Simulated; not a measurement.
C4H4MnO10⁻ (relaxed from a model of cis-[Mn(H2O)2(ox)2]-, whose bonding it doesn't keep). Total charge -1; quintet. Geometry PBE-D4/def2-SVP.

```xyz
19

C    -2.534   -0.372    0.718
C    -2.103   -1.871    0.877
C     2.531    1.091    0.435
C     2.966   -0.368    0.806
Mn    0.239   -0.471    0.429
O    -0.661    2.049   -1.485
O     0.023   -0.460   -1.779
O    -1.481    0.426    0.554
O    -3.695   -0.006    0.723
O    -2.908   -2.765    1.070
O    -0.793   -2.029    0.752
O     1.207    1.184    0.301
O     3.313    2.010    0.284
O     4.124   -0.666    1.035
O     1.936   -1.203    0.827
H     0.162    2.150   -0.940
H    -1.280    1.755   -0.769
H    -0.267    0.522   -1.857
H    -0.780   -0.976   -1.983
```

Single mean-field runs in def2-TZVP are fitted with def2-universal-jkfit. At HF/STO-3G the charge -1 quintet is spin-contaminated (final ⟨S²⟩ up to 6.88, 6.00 for a pure state). In the quintet geometry the species has come apart into loosely held pieces.

Estimate the α-spin orbital energies around the gap (eV) with HF/STO-3G, PBE-D4/def2-SVP, r2SCAN-D4/def2-TZVP, PBE0-D4/def2-TZVP, ωB97M-V/def2-TZVP.


```
orbital  HF/STO-3G  PBE-D4/def2-SVP  r2SCAN-D4/def2-TZVP  PBE0-D4/def2-TZVP  ωB97M-V/def2-TZVP
 HOMO−5      -4.67            -3.21                -4.11              -5.57              -8.01
 HOMO−4      -4.43            -3.04                -4.01              -5.54              -7.94
 HOMO−3      -3.79            -2.82                -3.66              -5.34              -7.80
 HOMO−2      -3.41            -2.59                -3.57              -5.01              -7.38
 HOMO−1      -3.11            -2.43                -3.19              -4.50              -6.92
   HOMO      -2.96            -2.25                -3.08              -4.42              -6.84
   LUMO      11.52            -0.15                -0.75              -0.03               2.01
 LUMO+1      11.99             1.07                 0.70               1.56               3.81
 LUMO+2      12.29             1.23                 0.87               1.75               4.03
 LUMO+3      14.13             2.68                 2.73               2.96               4.14
 LUMO+4      14.84             4.05                 3.78               3.98               5.25
 LUMO+5      15.98             4.56                 4.48               4.85               6.34
 β HOMO      -3.07            -2.41                -3.18              -4.45              -6.84
 β LUMO      11.66            -0.19                -0.03               1.04               2.91
```

Timing: 5 timed runs behind this (inputs of 19 atoms) took 1.5 to 7 s of wall time each (median 3.8 s), on one NVIDIA H100 GPU, with 2 threads of AMD EPYC 7R13. For example: PBE-D4/def2-SVP single point, 2.6 s; PBE0-D4/def2-TZVP single point, 3.8 s; r2SCAN-D4/def2-TZVP single point, 4.8 s; wB97M-V/def2-TZVP single point, 7 s. Launch command: `dft run in.yaml --threads 2 --pin off --events-out ev --progress --plain --max-ram 22528MiB --backend cuda --devices 0, --max-vram 18GiB`. The times give a sense of scale, and aren't a controlled comparison. The hosts and some GPUs were shared with other jobs. The program was a development build.
